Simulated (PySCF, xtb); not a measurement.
B(H)2(Me)(NH3) (CH8BN), SMILES CB.N (of its parts, which are bonded in the computed structure), neutral, multiplicity 1.

Geometry: B3LYP-D3(BJ)/def2-SVP.

Level of theory: IEF-PCM-PBE0/def2-SVP (PySCF).

The values are the electrostatic part of the solvation free energy, E(continuum) − E(gas) at the gas-phase geometry, in a cavity of scaled van der Waals radii (PySCF's table); cavitation and dispersion terms are not included. In vacuum the orbital gap is 7.87 eV. The dipole moment in vacuum is 5.33 D.

```
solvent              ε  ΔG(elec) (kcal/mol)  dipole (D)  gap (eV)
---------------  -----  -------------------  ----------  --------
water            78.36                -12.9        6.52      9.37
tetrahydrofuran   7.43                -10.5        6.30      9.11
n-hexane          1.88                 -4.7        5.75      8.44
```

For comparison, GFN2-xTB/ALPB(water) (xtb, at the GFN2-xTB geometry, all terms of that model) gives -12.6 kcal/mol.
